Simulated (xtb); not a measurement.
HF2, charge -1, singlet, at a GFN2-xTB geometry, atoms displaced at random by about 0.05 Å a coordinate. Base run: GFN2-xTB in xtb 6.7.1.

Input for xtb:
```
$ xtb mol.xyz --gfn 2 --chrg -1 --opt --json

# file mol.xyz
3

F      0.00419878     0.02922881    -1.13024438
H      0.03894366    -0.02979856    -0.02555801
F     -0.02429998    -0.04056569     1.09560146
```

Base: optimiser steps 4.

A changed run: ΔE vs base (kcal/mol) -60.08; optimiser steps 4.

Question: What was changed between the two runs?
(A) opt level = lax
(B) engine = inertial
(C) alpb = benzene
(D) opt level = vtight
(E) opt level = loose

Answer: C, alpb = benzene
